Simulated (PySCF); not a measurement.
Cartesian coordinates in Å; atom numbers follow the order of the lines, from 1:
```xyz
21

Mo   -0.010    0.001    0.004
C    -0.023    0.693    2.209
C     0.002   -0.713    2.201
H     0.886    1.249    2.452
H    -0.953    1.216    2.450
H    -0.907   -1.272    2.439
H     0.932   -1.238    2.439
C    -0.711    0.002   -2.199
C     0.695    0.028   -2.197
H    -1.234   -0.926   -2.443
H    -1.270    0.913   -2.432
H     1.220    0.959   -2.430
H     1.252   -0.880   -2.443
C     2.027    0.034    0.114
O     3.170    0.051    0.172
C    -2.047   -0.040    0.112
O    -3.189   -0.065    0.169
C    -0.045    2.038   -0.093
O    -0.063    3.181   -0.145
C     0.030   -2.035   -0.120
O     0.053   -3.177   -0.189
```

Geometry: PBE0-D3(BJ)/def2-SVP; GIAO shifts from PySCF, gas phase, scalar relativity only through the core potential, averaged over equivalent atoms.

At PBE0/pcSseg-1 (def2-TZVP on Mo) (284 basis functions):
| atoms | δ (ppm) |
| --- | --- |
| C14/C16/C18/C20 | 224.6 |
| C2/C3/C8/C9 | 45.1 |
| H4/H5/H6/H7/H10/H11/H12/H13 | 2.56 |
| O15/O17/O19/O21 | 430.0 |

Shifts are taken against calculated references (same method and geometry level): ¹³C (184.41 ppm) and ¹H (31.27 ppm) vs TMS; H2O for ¹⁷O (334.56 ppm).

Estimate the result of repeating the calculation with B3LYP/pcSseg-1 (def2-TZVP on Mo).

Results:


```csv
atoms,δ at B3LYP/pcSseg-1 (def2-TZVP on Mo),change
C14/C16/C18/C20,224.4,-0.2
C2/C3/C8/C9,46.7,+1.6
H4/H5/H6/H7/H10/H11/H12/H13,2.55,-0.01
O15/O17/O19/O21,430.8,+0.8
```

Shifts are taken against calculated references (same method and geometry level): ¹³C (179.24 ppm) and ¹H (31.38 ppm) vs TMS; ¹⁷O (334.04 ppm) against H2O.

The largest change is at C2/C3/C8/C9 (carbon bonded to C, Mo, 2 H). Cost: 284 basis functions.

Mo is described by an effective core potential, so it has no shielding of its own here; spin–orbit effects on the atoms bonded to it, which can be large, are absent, and the values of these neighbours are rough. Unscaled 17O shifts of doubly bonded oxygen tend to come out too high, by tens of ppm or more. Experimental scales use liquid or dissolved standards, which lie at an offset from isolated H2O (liquid H2O: subtract about 36 ppm).

Wall time of the runs with 21 atoms in the input: B3LYP/pcSseg-1 Mo:def2-TZVP NMR shielding, 44 s; PBE0/pcSseg-1 Mo:def2-TZVP NMR shielding, 58 s. They ran on 2 threads of Intel Xeon 6975P-C. This isn't a like-for-like benchmark. The hosts were shared with other jobs.
